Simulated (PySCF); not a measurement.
Bonds: In1-N2 2.286 Å, In1-Cl9 2.351 Å, In1-Cl10 2.348 Å, In1-Cl11 2.345 Å, N2-C3 1.468 Å. N2 carries H4, H5; C3 carries H6, H7, H8.

Computational details: shielding tensors at PBE0/pcSseg-1 (def2-TZVP on In) (GIAO), geometry from PBE0-D3(BJ)/def2-SVP, in PySCF 2.14.0 with density-fitted response routines (no solvent, scalar relativity only through the core potential, single conformer, averaged over atoms made equivalent by symmetry, fast rotation or ring inversion).

Chemical shifts δ = σref − σ; 13C (184.41 ppm), 1H (31.27 ppm) vs TMS; 15N (265.67 ppm) against NH3; 35Cl (943.27 ppm) vs HCl, all at this level.

| atoms | nucleus | count | δ (ppm) |
| --- | --- | --- | --- |
| H6/H7/H8 | 1H | 3 | ? |
| Cl9/Cl10/Cl11 | 35Cl | 3 | -37 |
| H4/H5 | 1H | 2 | ? |
| C3 | 13C | 1 | 28.0 |
| N2 | 15N | 1 | 45.6 |

Complete the table.

Results:


- H6/H7/H8: 2.78 ppm, hydrogen on a carbon bonded to N
- H4/H5: 1.61 ppm, hydrogen on a nitrogen bonded to C, In

In is described by an effective core potential, so it has no shielding of its own here; spin–orbit effects on the atoms bonded to it, which can be large, are absent, and the values of these neighbours are rough. OH/NH shifts are gas-phase values; hydrogen bonding in solution moves them, usually downfield. Shifts are as computed, not scaled to solution data. Of 1309 compounds with measured shifts, 239 miss one by over three times the rms of a fit or turn the order of signals round; such compounds aren't used in these exercises. The averaged Cl atoms aren't alike in the static structure (σ from 969 to 987 ppm); the average presumes fast exchange among these sites. Experimental scales use liquid or dissolved standards, which lie at an offset from isolated NH3 (liquid NH3: subtract about 20 ppm).

The PBE0/pcSseg-1 In:def2-TZVP NMR shielding run behind this (11 atoms in its input) took 29 s of wall time on one thread of Arm Neoverse V1, with a peak memory of 1.1 GiB. The host was shared, so the time is rough.
